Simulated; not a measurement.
The numbers below are computed, except where a source is named.
B2+, configuration 1s1.5 2s1 2p0.5 (fractional occupations, a model configuration).

Code: a radial shooting solver on a logarithmic mesh with Libxc functionals. Model: Dirac Kohn-Sham, PBE, spin-unpolarised, spherical densities, finite nucleus; open shells fill j = l - 1/2 first; Fermi nuclear charge, rms radius 2.406 fm.

Energy parts (eV):
| part | energy |
|---|---|
| total | -538.430 |
| kinetic | 537.301 |
| electron-nucleus | -1165.477 |
| Hartree | 160.228 |
| exchange-correlation | -70.481 |

Orbitals (lengths in bohr, moments of r in powers of bohr; <r^-3> diverges for s and p1/2; r(max) is where P^2 peaks; r(90%) holds 90 % of the orbital's charge):
| orbital | occ. | eigenvalue (eV) | <r^-3> | r(max) | r(90%) | <r> |
|---|---|---|---|---|---|---|
| 1s1/2 | 1.5 | -232.4764 | - | 0.2058 | 0.569 | 0.3177 |
| 2s1/2 | 1 | -34.4420 | - | 1.290 | 2.38 | 1.544 |
| 2p1/2 | 0.5 | -28.5851 | - | 1.141 | 2.37 | 1.455 |
| 2p3/2 | 0 | -28.5756 | 2.052 | 1.142 | 2.37 | 1.455 |

The highest occupied level is 2p1/2 at -28.585 eV. The density falls to 0.001 e/bohr^3 at r = 2.92 bohr. Summed over all electrons, <r^2> = 4.296 bohr^2, which gives a Langevin (diamagnetic) susceptibility term of -3.4 x 10^-6 cm^3/mol. The electron density at the nucleus is 58.52 e/bohr^3.

Timing: the calculation behind this took 0.04 s on one thread (processor not recorded).
